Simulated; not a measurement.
Reactions of CH4Cl2OSTi (`C[O][Ti]([SH])([Cl])[Cl]`).

Calculated with an electronic-structure code (gas phase, PBE0-D4/def2-TZVP geometries, no zero-point term in ΔE). CBS: MP2 limit from def2 TZ/QZ plus the TZ coupled-cluster correction, frozen cores. This one scheme is used for every species. For Ga, Ge, Ti outer-core shells are correlated without core-valence functions, which leaves a few kJ/mol of doubt a bond. Scalar relativity is left out up to krypton. One conformer a species, not always the lowest.

| reaction | HF/CBS(def2) (kcal/mol) |
| --- | --- |
| `C[O][Ti]([SH])([Cl])[Cl]` + `P[SiH2]CCl` → `[SH][Ti]([Cl])([Cl])[Cl]` + `COC[SiH2]P` | 7.5 |
| `C[O][Ti]([SH])([Cl])[Cl]` + `C[O][Ga]([OH])[OH]` → `C[O][Ga]([OH])[O]C` + `[OH][Ti]([SH])([Cl])[Cl]` | 7.0 |
| `C[O][Ti]([SH])([Cl])[Cl]` + `[SH][GeH2][Cl]` → `[SH][Ti]([SH])([Cl])[Cl]` + `C[O][GeH2][Cl]` | 23.3 |
| `C[O][Ti]([SH])([Cl])[Cl]` + `N[Si](N)(N)F` → `C[O][Ti]([F])([SH])[Cl]` + `N[Si](N)(N)Cl` | 9.8 |
| `C[O][Ti]([SH])([Cl])[Cl]` + `N[SiH3]` → `CN[SiH3]` + `[OH][Ti]([SH])([Cl])[Cl]` | 3.1 |
| `C[O][Ti]([SH])([Cl])[Cl]` + `C#CC(C)F` → `[F][Ti]([SH])([Cl])[Cl]` + `C#CC(C)OC` | -3.5 |

(1) Give the CCSD(T)/CBS values in the same order. (Estimate.)

Largest T1 diagnostic: 0.027, for `[SH][Ti]([SH])([Cl])[Cl]`, so its coupled-cluster energy is less sure.

## Answers

(1) The program gave: 8.1, 8.0, 19.6, 10.5, 2.6, -3.9 kcal/mol.

Wall-clock times of runs on species here (6 to 14 atoms): PBE0-D4/def2-TZVP relaxation (18 runs), 4 s to 1.7 min each on 2 to 4 threads, plus one NVIDIA H100 GPU for 4 of the runs; PBE0-D4/def2-TZVP vibrational analysis (12 runs), 15 s to 3.7 min each on 2 to 4 threads. They ran on various AMD EPYC, Arm Neoverse and Intel Xeon processors (where recorded). Some hosts and some GPUs were shared, so the times are rough. The program was a development build.
